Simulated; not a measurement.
Ra+, configuration [Xe] 4f14 5d10 6p6 7s1 6d2 (not the ground configuration). Method: scalar-relativistic Kohn-Sham, exchange-only LDA, spin-polarised, spherical densities, finite nucleus; open shells are filled with parallel spins first (spin-orbit coupling, left out, can overturn this in heavy ions); Fermi nuclear charge, rms radius 5.7211 fm; computed with a radial shooting solver on a logarithmic mesh with Libxc functionals.

Unscreened Slater integrals over Kohn-Sham orbitals (eV). They are taken over the spin-up orbitals. Empty in this configuration: 6s.

| integral | value |
|---|---|
| F0(6d,6d) | 7.8523 |
| F2(6d,6d) | 4.1689 |
| F4(6d,6d) | 2.7763 |
| F0(6d,7s) | 6.8134 |
| G2(6d,7s) | 2.6701 |
| F0(6d,6p) | 9.2387 |
| F2(6d,6p) | 4.2490 |
| G1(6d,6p) | 4.4231 |
| G3(6d,6p) | 2.7809 |
| F0(6d,5d) | 10.118 |
| F2(6d,5d) | 2.1138 |
| F4(6d,5d) | 0.88438 |
| G0(6d,5d) | 0.38534 |
| G2(6d,5d) | 0.50061 |
| G4(6d,5d) | 0.42501 |
| F0(6d,6s) | 9.6040 |
| G2(6d,6s) | 2.0752 |
| F0(7s,7s) | 6.2256 |
| F0(7s,6p) | 7.5246 |
| G1(7s,6p) | 0.81547 |
| F0(7s,5d) | 8.0657 |
| G2(7s,5d) | 0.33096 |
| F0(7s,6s) | 7.7227 |
| G0(7s,6s) | 0.35932 |
| F0(6p,6p) | 12.225 |
| F2(6p,6p) | 6.6785 |
| F0(6p,5d) | 14.906 |
| F2(6p,5d) | 5.0141 |
| G1(6p,5d) | 1.6021 |
| G3(6p,5d) | 1.4949 |
| F0(6p,6s) | 13.330 |
| G1(6p,6s) | 8.3474 |
| F0(5d,5d) | 24.714 |
| F2(5d,5d) | 13.100 |
| F4(5d,5d) | 8.8856 |
| F0(5d,6s) | 17.580 |
| G2(5d,6s) | 3.2447 |
| F0(6s,6s) | 14.959 |

Derived for the open shells (J is the average intra-shell exchange parameter used in DFT+U). 6d: Racah B = F2/49 - 5 F4/441 = 0.05360 eV, C = 35 F4/441 = 0.2203 eV, C/B = 4.11, F4/F2 = 0.666, J = (F2 + F4)/14 = 0.4961 eV.

Run time: the run behind this needed 0.33 s (wall time) on one thread (processor not recorded).
